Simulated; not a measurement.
A set of 12 reactions (ligand exchange), with CCSD(T)/CBS values in kJ/mol:

| reaction | ΔE |
| --- | --- |
| `O[SiH2][SiH](O)S` + `C=C[SiH](O)O` → `C=C[SiH](O)O[SiH2]O` + `O[SiH2]S` | -140.9 |
| `C[Si]Cl` + `CC(C)(C)O` → `CC(C)(C)O[Si]Cl` + CH₄ | -161.0 |
| `NB(N)O[SiH3]` + `C1[SiH2][AsH]1` → `[SiH3][As]1C[SiH2]1` + `NB(N)O` | 53.5 |
| `F[SiH2]Cl` + `CCO` → `CCO[SiH2]Cl` + H–F | 28.8 |
| `CC[Se][Hf]([Cl])([Cl])[Cl]` + `C=CC[TeH]` → `C=CC[Te][Hf]([Cl])([Cl])[Cl]` + `CC[SeH]` | -22.2 |
| `BC(=C)C` + `[AlH2][SH]` → `B[S][AlH2]` + `C=CC` | -61.1 |
| `B[CH2][Zn][CH3]` + `CNC` → `[CH3][Zn][N](C)C` + `BC` | 25.4 |
| `O[SiH2][GaH][SiH3]` + `NC=O` → `O=CN[SiH2]O` + `[SiH3][GaH2]` | -67.0 |
| `N[SiH2]C(Cl)Cl` + `N[SiH](O)Cl` → `N[SiH2]O[SiH](N)Cl` + `ClCCl` | -122.8 |
| `C#CCBCC` + CH₃NH₂ → `CCBNC` + `C#CC` | -147.1 |
| `C[SiH2][AlH][OH]` + `O[SiH2]F` → `C[SiH2]O[SiH2]F` + `[OH][AlH2]` | -112.0 |
| `O=CBO[SiH3]` + `O[SiH3]` → `[SiH3]OBO[SiH3]` + `C=O` | -142.1 |

Program: an electronic-structure code. Geometries: PBE0-D4/def2-TZVP. ΔE: electronic, gas phase. CCSD(T)/CBS adds triple-zeta CCSD(T) − MP2 to the extrapolated MP2 energy (def2 sets, frozen cores). This one scheme is used for every species. DFT in def2-TZVPP. B3LYP here is the variant with VWN-RPA as its local correlation; programs differ in this. def2 core potentials past Kr. For As, Ga, Hf, Se, Te outer-core shells are correlated without core-valence functions, which leaves a few kJ/mol of doubt a bond. Scalar relativity is left out up to krypton. One conformer a species, not always the lowest. Close contacts that the SMILES don't draw, and that count in the energies: H···Hf 2.67 Å in `CC[Se][Hf]([Cl])([Cl])[Cl]`.

**Question.** Give the mean, mean absolute and largest difference (level minus CCSD(T)/CBS, kJ/mol) for: PBE-D4, r2SCAN-D4, B3LYP-D4, ωB97X-V, PBE, r2SCAN, B3LYP, MP2/def2-TZVPP, SCS-MP2/def2-TZVPP, CCSD/def2-TZVPP, CCSD(T)/def2-TZVPP, HF/def2-QZVPP, MP2/def2-QZVPP, CCSD/CBS(def2). (Estimate.)

**Answer.** The calculation gave: 
```json
{"level": "PBE-D4", "mean": "7.6", "mean absolute": "10.5", "largest": "29.2"}
{"level": "r2SCAN-D4", "mean": "1.6", "mean absolute": "3.1", "largest": "6.3"}
{"level": "B3LYP-D4", "mean": "-0.2", "mean absolute": "5.1", "largest": "-12.7"}
{"level": "ωB97X-V", "mean": "1.0", "mean absolute": "2.2", "largest": "5.1"}
{"level": "PBE", "mean": "10.0", "mean absolute": "12.8", "largest": "30.4"}
{"level": "r2SCAN", "mean": "2.4", "mean absolute": "3.3", "largest": "8.2"}
{"level": "B3LYP", "mean": "3.7", "mean absolute": "6.4", "largest": "20.7"}
{"level": "MP2/def2-TZVPP", "mean": "-4.1", "mean absolute": "4.2", "largest": "-11.8"}
{"level": "SCS-MP2/def2-TZVPP", "mean": "-3.4", "mean absolute": "5.2", "largest": "-10.6"}
{"level": "CCSD/def2-TZVPP", "mean": "-0.4", "mean absolute": "3.4", "largest": "7.4"}
{"level": "CCSD(T)/def2-TZVPP", "mean": "-0.4", "mean absolute": "1.5", "largest": "2.8"}
{"level": "HF/def2-QZVPP", "mean": "-4.6", "mean absolute": "16.7", "largest": "31.5"}
{"level": "MP2/def2-QZVPP", "mean": "-4.1", "mean absolute": "4.4", "largest": "-11.1"}
{"level": "CCSD/CBS(def2)", "mean": "0.0", "mean absolute": "2.6", "largest": "4.9"}
```

The largest T1 diagnostic in the set is 0.016, for `NC=O` (customary mark 0.02).

CCSD(T)/CBS is a level of theory with its own doubt, and the functionals carry their triple-zeta basis error, so these figures describe this set and don't rank the functionals.

Wall-clock times of runs on species here (2 to 16 atoms): PBE-D4/def2-TZVPP single point (48 runs), 0.2 to 16 s each on 2 to 4 threads, plus one NVIDIA H100 GPU for 5 of the runs; B3LYP-D4/def2-TZVPP single point (48 runs), 0.25 to 26 s each on 2 to 4 threads, plus one NVIDIA H100 GPU for 5 of the runs; wB97X-V/def2-TZVPP single point (48 runs), 0.4 to 31 s each on 2 to 4 threads, plus one NVIDIA H100 GPU for 5 of the runs; CCSD(T)/def2-QZVPP single point (8 runs), 0.75 to 59 s each on 2 to 4 threads, plus one NVIDIA H100 GPU for 2 of the runs; PBE0-D4/def2-TZVP relaxation (48 runs), 0.76 s to 4 min each on 2 to 4 threads, plus one NVIDIA H100 GPU for 6 of the runs; PBE0-D4/def2-TZVP vibrational analysis (38 runs), 1.2 s to 5.1 min each on 2 to 4 threads, plus one NVIDIA H100 GPU for 4 of the runs. They ran on various AMD EPYC, Arm Neoverse and Intel Xeon processors (where recorded). Some hosts and some GPUs were shared, and the program was a development build.
